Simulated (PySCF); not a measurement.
# Telling isomers of C4H10OSi2 apart by NMR

- NMR shieldings at PBE0/pcSseg-1/GIAO
- GFN2-xTB structure
- run in PySCF 2.14
- isolated molecule, non-relativistic Hamiltonian, one computed conformer, equivalent nuclei averaged

Shifts are taken against calculated references (same method and geometry level): 1H and 13C against TMS. Where no couplings were computed, multiplicities follow the n + 1 count of equivalent neighbours, and m marks all less simple cases (inequivalent or close neighbours, rings, F or P nearby). Shifts are as computed. Against solution values, carbons near 30 ppm lie about +3 ppm off and those near 130 ppm about +5 ppm (rms about the fit 2.1 ppm; single classes can miss by 10 ppm). Of 1328 compounds with measured shifts, 309 miss one by over three times the rms of a fit or turn the order of signals round; such compounds aren't used in these exercises. Signals without a measured value on file couldn't be tested in this way; 1H shifts scatter by 0.2 ppm about their fit, and single ones miss by 0.5 ppm. OH and NH positions are gas-phase values without hydrogen bonding to other molecules.

(1) Tabulate the signals of `C=CO[SiH2]/C=C\[SiH3]`, `C=C[C@@H]1C[Si@@H](O)[SiH2]1` and their relative energies.

(2) What is the quickest way to tell C=CO[SiH2]/C=C\[SiH3] from C=C[C@@H]1C[Si@@H](O)[SiH2]1?

Results:

(1) 
```json
{"SMILES": "C=CO[SiH2]/C=C\\[SiH3]", "carbon types": "3×CH 1×CH2", "δC": "161.2, 156.6, 151.7, 95.1", "δH": "7.45 (m, 1H), 7.27 (m, 1H), 6.73 (m, 1H), 5.37 (d, 2H), 4.46 (m, 1H), 4.39 (m, 1H), 4.11 (d, 3H)", "E rel. (kcal/mol)": "17.0"}
{"SMILES": "C=C[C@@H]1C[Si@@H](O)[SiH2]1", "carbon types": "2×CH 2×CH2", "δC": "153.9, 113.1, 33.0, 28.7", "δH": "6.10 (m, 1H), 5.82 (m, 1H), 5.02 (m, 1H), 4.98 (m, 1H), 4.89 (m, 1H), 4.42 (m, 1H), 2.53 (m, 1H), 2.10 (m, 1H), 1.68 (m, 1H), 1.15 (br s, 1H)", "E rel. (kcal/mol)": "0.0"}
```

Energies are electronic energies at PBE0/pcSseg-1 on these geometries, without zero-point or thermal terms, each for the one conformer computed, which needn't be the lowest.

(2) Both give the same number of carbon signals, but DEPT or the intensities differ. The first has a β carbon of an enol-ether or enamine type C=C (CH2) at 95.1 ppm, the second an sp3 CH2 bonded to Si at 33.0 ppm. Their most deshielded carbons lie at 161.2 and 153.9 ppm. In the proton spectra the most deshielded non-exchanging signals are 7.45 (m, 1H) and 6.10 (m, 1H).

Timing: of two timed runs behind this (PBE0/pcSseg-1 NMR shielding; inputs of 17 atoms), the shorter took 23 s of wall time and the longer 1.8 min, on one thread of Arm Neoverse V2 or Intel Xeon at 2.5 GHz. The hosts were shared with other jobs.
